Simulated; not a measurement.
Species: Ds I. Configuration: [Rn] 5f14 6d(up 4.625, down 4.375) 7s(up 0.5, down 0.5) (fractional occupations, a model configuration). All-electron calculation, scalar-relativistic Kohn-Sham, PBE, spin-polarised, spherical densities, point nucleus. Program: a radial shooting solver on a logarithmic mesh with Libxc functionals.

Normalised radial functions P(r) = r R(r), r in bohr:

r	7s down
0.0007346	0.0406
0.001004	0.0468
0.001371	0.0529
0.001873	0.0584
0.002559	0.0620
0.003496	0.0620
0.004776	0.0563
0.006524	0.0420
0.008913	0.0170
0.01218	-0.0181
0.01664	-0.0573
0.02273	-0.0854
0.03105	-0.0795
0.04242	-0.0221
0.05795	0.0699
0.07917	0.1229
0.1082	0.0506
0.1478	-0.1120
0.2019	-0.1523
0.2758	0.0550
0.3798	0.2311
0.5188	0.0199
0.7088	-0.3130
0.9683	-0.2373
1.323	0.2327
1.807	0.6352
2.469	0.6913
3.373	0.4833
4.608	0.2316
6.295	0.0731
8.6	0.0134

7s down: eigenvalue -8.051 eV, 6 radial nodes at r = 0.0105, 0.0459, 0.120, 0.259, 0.527, 1.15 bohr, <r> = 2.64 bohr, 90 % of the charge inside 3.91 bohr.

Cost: the calculation behind this needed 0.41 s on one thread (processor not recorded).
